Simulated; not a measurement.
Calculated with an electronic-structure code (gas phase, PBE0-D4/def2-TZVP geometries, no zero-point term in ΔE). CBS: MP2 limit from def2 TZ/QZ plus the TZ coupled-cluster correction, frozen cores. This one scheme is used for every species. DFT in def2-TZVPP. One conformer a species, not always the lowest.

Reaction (cleavage of the B–Si bond): `C[SiH2]B(F)S` + `BO` → `BOB(F)S` + `C[SiH3]`

CCSD(T)/CBS gives -28.3 kcal/mol.

**Question.** Another level gave -26.7 kcal/mol. Which?
A. LDA (SPW92)/def2-TZVPP
B. ωB97X-V/def2-TZVPP
C. B2PLYP/def2-TZVPP
D. BHLYP-D4/def2-TZVPP

**Answer.** A. LDA (SPW92) -26.7, B2PLYP -29.8, ωB97X-V -28.5, BHLYP-D4 -31.4 kcal/mol.

**Question.** What do rigid-rotor, harmonic-oscillator terms from PBE0-D4/def2-TZVP frequencies (298.15 K, 1 bar) make of the CCSD(T)/CBS value? (An estimate is asked.)

**Answer.** Computed: ΔZPE = -1.4 kcal/mol, ΔH = -30.0 kcal/mol, ΔS = -10 J/(mol·K), ΔG = -29.3 kcal/mol. Modes under 50 cm⁻¹ make the entropy rough.

Largest T1 diagnostic among the species: 0.014.

Leaving LDA and LC-ωPBE aside and taking each functional with its dispersion term where it has one, the values, not all of them listed here, spread over 7.0 kcal/mol, from BHLYP-D4 to PBE-D4. LDA lies −1.8 kcal/mol from PBE without D4. From PBE to PBE0 (25 % exact exchange), in def2-TZVPP and without D4, ΔE moves by −2.2 kcal/mol. In def2-TZVPP, CCSD(T) changes the Hartree–Fock value by +7.0 kcal/mol (the triples alone add +1.0 kcal/mol) and MP2 changes it by +6.2 kcal/mol.

CCSD(T)/CBS has its own doubt, a few kJ/mol and more with outer-core shells, so smaller differences from it don't rank the levels.

Wall-clock times of runs on species here (5 to 11 atoms): PBE-D4/def2-TZVPP single point (4 runs), 0.75 to 2.8 s each; PBE0-D4/def2-TZVPP single point (4 runs), 0.65 to 3.3 s each; PBE0-D4/def2-TZVP relaxation (4 runs), 2.9 to 55 s each; PBE0-D4/def2-TZVP vibrational analysis (4 runs), 13 s to 2.4 min each. They ran on 2 to 4 threads of Arm Neoverse V1 or Arm Neoverse V2 (where recorded). Some hosts were shared, so the times are rough. The program was a development build.
